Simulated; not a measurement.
Results of a calculation; reference values are marked as such.
All-electron atom: Bh4+ in [Hg] 5f14 6p5.75 6d3 6f0.25 (fractional occupations, a model configuration). Level of theory: scalar-relativistic Kohn-Sham, r2SCAN, spin-polarised, spherical densities, finite nucleus; open shells are filled with parallel spins first (spin-orbit coupling, left out, can overturn this in heavy ions); meta-GGA in the generalised Kohn-Sham scheme; Fermi nuclear charge, rms radius 5.97 fm (estimated from 0.836 A^(1/3) + 0.57 fm) (a radial shooting solver on a logarithmic mesh with Libxc functionals).

Normalised radial functions P(r) = r R(r), r in bohr:

```
   r/bohr * 6d up, o 6f up (the largest magnitude, 0.86, reaches the edge; | marks zero, & curves that meet)
 0.001988                             &
 0.002738                             &
  0.00377                             &
 0.005192                             &
 0.007093                             &
 0.009768                             &
  0.01345                             &
  0.01853                             o*
  0.02551                             o *
  0.03513                             o  *
  0.04838                             o    *
  0.06663                             |o    *
  0.09176                             | o  *
   0.1264                             *  o
    0.174                      *      |   o
   0.2396                     *       |  o
     0.33                             o*
   0.4545                        o    |           *
   0.6259                      o      |         *
   0.8619                       * o   |
    1.177       *                     | o
    1.622  *                          |         o
    2.233         *                   |               o
    3.075                    *        |                  o
    4.235                           * |              o
    5.832                             *      o
    8.032                             * o
    11.06                             &
```

6d up: eigenvalue -44.795 eV, 3 radial nodes at r = 0.126, 0.324, 0.781 bohr, <r> = 1.79 bohr, 90 % of the charge inside 2.60 bohr. 6f up: eigenvalue -18.074 eV, 2 radial nodes at r = 0.320, 1.07 bohr, <r> = 3.41 bohr, 90 % of the charge inside 5.02 bohr.

Time and hardware: the run behind this needed 0.33 s of wall time on one thread (processor not recorded).
